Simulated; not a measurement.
Results of a calculation; reference values are marked as such.
Species: Au4+. Configuration: [Xe] 4f14 5d7.

Code: a radial shooting solver on a logarithmic mesh with Libxc functionals. Model: Dirac Kohn-Sham, XLYP, spin-unpolarised, spherical densities, finite nucleus; open shells fill j = l - 1/2 first; Fermi nuclear charge, rms radius 5.4371 fm.

Energy parts (eV):
total: -518154.76
kinetic: 594915.05
electron-nucleus: -1300836.55
Hartree: 197719.68
exchange-correlation: -9952.94

Orbitals (lengths in bohr, moments of r in powers of bohr; r(90%) holds 90 % of the orbital's charge):
| orbital | occ. | eigenvalue (eV) | <r^4> | r(90%) | <1/r> |
|---|---|---|---|---|---|
| 1s1/2 | 2 | -80674.94 | 4.251e-07 | 0.0308 | 95.69 |
| 2s1/2 | 2 | -14267.35 | 0.00006190 | 0.110 | 23.52 |
| 2p1/2 | 2 | -13688.44 | 0.00003676 | 0.0967 | 23.49 |
| 2p3/2 | 4 | -11852.26 | 0.00005696 | 0.108 | 19.14 |
| 3s1/2 | 2 | -3407.086 | 0.002251 | 0.270 | 8.634 |
| 3p1/2 | 2 | -3145.740 | 0.001962 | 0.261 | 8.550 |
| 3p3/2 | 4 | -2740.561 | 0.002710 | 0.283 | 7.416 |
| 3d3/2 | 4 | -2304.905 | 0.001798 | 0.256 | 7.315 |
| 3d5/2 | 6 | -2217.808 | 0.001981 | 0.263 | 7.056 |
| 4s1/2 | 2 | -780.2382 | 0.05064 | 0.584 | 3.654 |
| 4p1/2 | 2 | -668.5883 | 0.05405 | 0.595 | 3.545 |
| 4p3/2 | 4 | -571.3829 | 0.07402 | 0.643 | 3.151 |
| 4d3/2 | 4 | -388.2970 | 0.08862 | 0.675 | 2.948 |
| 4d5/2 | 6 | -370.1926 | 0.09750 | 0.691 | 2.857 |
| 5s1/2 | 2 | -159.7601 | 1.309 | 1.32 | 1.487 |
| 4f5/2 | 6 | -135.3646 | 0.1789 | 0.794 | 2.483 |
| 4f7/2 | 8 | -131.5457 | 0.1895 | 0.805 | 2.447 |
| 5p1/2 | 2 | -123.1702 | 1.821 | 1.43 | 1.365 |
| 5p3/2 | 4 | -106.1287 | 2.589 | 1.56 | 1.226 |
| 5d3/2 | 4 | -55.8319 | 7.513 | 2.05 | 0.9517 |
| 5d5/2 | 3 | -53.8476 | 8.412 | 2.11 | 0.9217 |

The highest occupied level is 5d5/2 at -53.848 eV. For comparison, the ionisation energy in NIST's Atomic Spectra Database is 60 eV (theoretical). In exact Kohn-Sham theory the highest level is minus the ionisation energy, but local and semilocal functionals leave it too shallow, through self-interaction and a potential that decays too fast; potentials with the right tail come closer. Summed over all electrons, <r^2> = 33.80 bohr^2, which gives a Langevin (diamagnetic) susceptibility term of -26.8 x 10^-6 cm^3/mol.

Beside tabulated values, note that spin-unpolarised runs miss the spin-polarisation part of the exchange energy of open shells.

Time and hardware: the calculation behind this took 0.14 s on one thread (processor not recorded).
